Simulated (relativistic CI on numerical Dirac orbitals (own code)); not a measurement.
# Radial parameters of Lr XXXV

Method of calculation: Dirac-Coulomb-Breit CI, orbitals from a KLI potential per configuration, model QED, unscaled Slater integrals (own radial code, finite nucleus).

Slater integrals F^k, G^k are unscaled and averaged over j, outside the closed core [Kr] 4d10 4f14; ζ comes from projecting the Hamiltonian with its Breit term on Σ l·s of the shell.

- 5s²5p⁶5d: ζ(5d) = 78935 cm⁻¹; <r>(5d) = 0.6, <r^2>(5d) = 0.4049 (bohr units).
- 5s²5p⁶5f: ζ(5f) = 13937 cm⁻¹; <r>(5f) = 0.6349, <r^2>(5f) = 0.4571 (bohr units).
- 5s²5p⁵5d²: ζ(5p) = 769400, F^2(5d,5d) = 172830, F^4(5d,5d) = 119900, F^2(5p,5d) = 178010, G^1(5p,5d) = 219920, G^3(5p,5d) = 140860, ζ(5d) = 79191 cm⁻¹; <r>(5p) = 0.5536, <r^2>(5p) = 0.3436, <r>(5d) = 0.5997, <r^2>(5d) = 0.4044 (bohr units).

Task: Give the Racah parameters of the d shell in 5s²5p⁵5d².

Result: B = F²/49 − 5F⁴/441 = 2168 cm⁻¹ and C = 35F⁴/441 = 9516 cm⁻¹.

Averages of the first 10 configurations, taken without configuration mixing, which lowers the lowest level and can move excited configurations by several eV; other configurations of the list can lie among them:

| Configuration | Parity | States | Average energy above the lowest level (eV) |
| --- | --- | --- | --- |
| 5s²5p⁶5d | even | 10 | 16.1 |
| 5s²5p⁶5f | odd | 14 | 206.0 |
| 5s²5p⁵5d² | odd | 270 | 218.0 |
| 5s²5p⁶5g | even | 18 | 374.1 |
| 5s²5p⁶6s | even | 2 | 247.7 |
| 5s²5p⁵5d5f | even | 840 | 406.2 |
| 5s5p⁶5d² | even | 90 | 413.2 |
| 5s²5p⁶6p | odd | 6 | 333.5 |
| 5s²5p⁵5d5g | odd | 1080 | 574.6 |
| 5s5p⁶5d5f | odd | 280 | 601.9 |

The run behind this needed 1.7 s on one thread of Arm Neoverse V2. The host was shared with other jobs, which can slow a run.
